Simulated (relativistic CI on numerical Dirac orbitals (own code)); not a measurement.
## Sensitivity of the levels of Lv LVI to α and to the nuclear radius

Method of calculation: Dirac-Coulomb-Breit CI, separate exchange-only KLI orbitals for each configuration, derivatives by finite differences, unscaled Slater integrals, QED left out (own radial code, finite nucleus).

CI space (outside the closed core [Kr] 4d10): 4f14 5s, 4f14 5p, 4f14 5d, 4f13 5s2, 4f14 5f, 4f12 5s 5p2, 4f13 5s 5p, 4f13 5p2. Levels of other configurations are missing.

With x = (α/α₀)² − 1 an excitation energy changes as ω = ω₀ + qx; K = 2q/ω₀ is the relative enhancement. Terms are leading LS components, so labels can repeat. The field-shift factor is F = δν/δ⟨r²⟩ for the transition from the lowest level.

Lowest level 4f14 5s 2S_1/2.

| Level | ω₀ (cm⁻¹) | q (cm⁻¹) | F (GHz/fm²) |
| --- | --- | --- | --- |
| 4f14 5p 2P°_1/2 | 1006352 | 164300 | -40900 |
| 4f13 5s2 2F°_7/2 | 3452682 | -6.889e+06 | 56300 |
| 4f13 5s2 2F°_5/2 | 3821962 | -6.557e+06 | 56500 |
| 4f14 5p 2P°_3/2 | 3886111 | 5.516e+06 | -54900 |
| 4f13 5s 5p 4D_7/2 | 4350512 | -6.759e+06 | 15700 |
| 4f13 5s 5p 2G_9/2 | 4421953 | -6.738e+06 | 15500 |
| 4f13 5s 5p 2G_7/2 | 4424950 | -6.729e+06 | 15500 |
| 4f13 5s 5p 2D_5/2 | 4428941 | -6.732e+06 | 15500 |
| 4f13 5s 5p 4G_5/2 | 4722155 | -6.425e+06 | 15900 |
| 4f13 5s 5p 2G_7/2 | 4793392 | -6.404e+06 | 15700 |
| 4f13 5s 5p 2F_5/2 | 4800074 | -6.389e+06 | 15700 |
| 4f13 5s 5p 4F_3/2 | 4803784 | -6.386e+06 | 15700 |
| 4f14 5d 2D_3/2 | 5377832 | 5.633e+06 | -54700 |
| 4f13 5p2 2F°_7/2 | 5477246 | -6.562e+06 | -25500 |
| 4f14 5d 2D_5/2 | 5850382 | 6.159e+06 | -54600 |
| 4f13 5p2 2F°_5/2 | 5853067 | -6.222e+06 | -25300 |
| 4f13 5s 5p 4G_11/2 | 7255046 | -1.319e+06 | 1050 |
| 4f13 5s 5p 2D_3/2 | 7274492 | -1.305e+06 | 963 |
| 4f13 5s 5p 4D_5/2 | 7280045 | -1.31e+06 | 999 |
| 4f13 5s 5p 2F_7/2 | 7289073 | -1.313e+06 | 1020 |
| 4f13 5s 5p 4F_9/2 | 7290314 | -1.313e+06 | 1020 |
| 4f13 5s 5p 2G_9/2 | 7390378 | -1.378e+06 | 1700 |
| 4f13 5s 5p 2D_5/2 | 7390419 | -1.377e+06 | 1720 |

At this charge energies of transitions that change n are usually good to better than 1 %, and those within a shell (Δn = 0) to a few per cent.

Q: Which transition from the lowest level has the largest |K|?

A: 4f13 5s2 2F°_7/2 at 3452682 cm⁻¹, K = -3.99.
